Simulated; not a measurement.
Question: Coulomb parameter of the 3d shell of the iron ion Fe3+ in the model configuration [Ar] 3d4 4s1, as a second difference U = [E(n + 0.5) + E(n - 0.5) - 2 E(n)] / (0.5)^2 with all orbitals relaxed. "Bare": the charge of the atom changes with n. "Screened": the 4s shell takes up the change at fixed total charge, which measures U(3d,3d) + U(4s,4s) - 2 U(3d,4s). All-electron calculation, scalar-relativistic Kohn-Sham, LDA (Slater exchange, Perdew-Wang correlation), spin-unpolarised, spherical densities, finite nucleus; Fermi nuclear charge, rms radius 3.7377 fm. Program: a radial shooting solver on a logarithmic mesh with Libxc functionals. Estimate both.

Answer: U(bare) = 20.075 eV, U(screened by 4s) = 5.074 eV, against the Slater integral F0(3d,3d) = 26.690 eV with frozen orbitals.

Cost: 5 timed runs behind this took 0.05 to 0.06 s of wall time each (median 0.05 s), on one thread (processor not recorded).
